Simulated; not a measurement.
Consider the substitution at a C–Sn bond: `[CH3][Sn]([NH2])([NH2])[NH2]` + `CC#CO` → `CC#COC` + `[NH2][SnH]([NH2])[NH2]`.

Isolated molecules relaxed with PBE0-D4/def2-TZVP; ΔE leaves out vibrations. CCSD(T)/CBS is the MP2 limit (def2-TZVPP, def2-QZVPP) plus CCSD(T) − MP2 in def2-TZVPP, frozen cores. DFT in def2-TZVPP. def2 core potentials past Kr. For Sn outer-core shells are correlated without core-valence functions, which leaves a few kJ/mol of doubt a bond. Each species was taken in one conformer, which may not be the lowest.

```tsv
level	ΔE (kcal/mol)	difference from CCSD(T)/CBS
r2SCAN-D4	17.6	-1.9
PBE0-D4	17.8	-1.7
B2PLYP	17.3	-2.2
PBE	17.1	-2.4
PBE0	17.3	-2.2
HF/def2-TZVPP	13.8	-5.7
MP2/def2-TZVPP	20.4	0.9
CCSD/def2-TZVPP	18.2	-1.3
HF/CBS(def2)	13.7	-5.8
CCSD/CBS(def2)	19.2	-0.3
CCSD(T)/CBS	19.5	0
```

Largest T1 diagnostic among the species: 0.012.

The D4 term adds +0.7 kcal/mol with B3LYP and +0.5 kcal/mol with PBE0; it sums over pairs of atoms, weighted by their polarisabilities, and B3LYP, whose exchange is more repulsive, gets the larger term. In def2-TZVPP, CCSD(T) changes the Hartree–Fock value by +4.8 kcal/mol (the triples alone add +0.4 kcal/mol) and MP2 changes it by +6.6 kcal/mol.

CCSD(T)/CBS has its own doubt, a few kJ/mol and more with outer-core shells, so smaller differences from it don't rank the levels.

B3LYP here is the variant with VWN-RPA as its local correlation; programs differ in this.

Wall times of runs on species here (8 to 14 atoms): PBE0-D4/def2-TZVPP single point (4 runs), 1.5 to 3.3 s each; MP2/def2-QZVPP single point (4 runs), 11 to 28 s each; PBE0-D4/def2-TZVP relaxation (4 runs), 12 to 75 s each; PBE0-D4/def2-TZVP vibrational analysis (3 runs), 55 s to 5.1 min each. They ran on 2 to 4 threads of various Arm Neoverse and Intel Xeon processors. The hosts were shared, and the program was a development build.
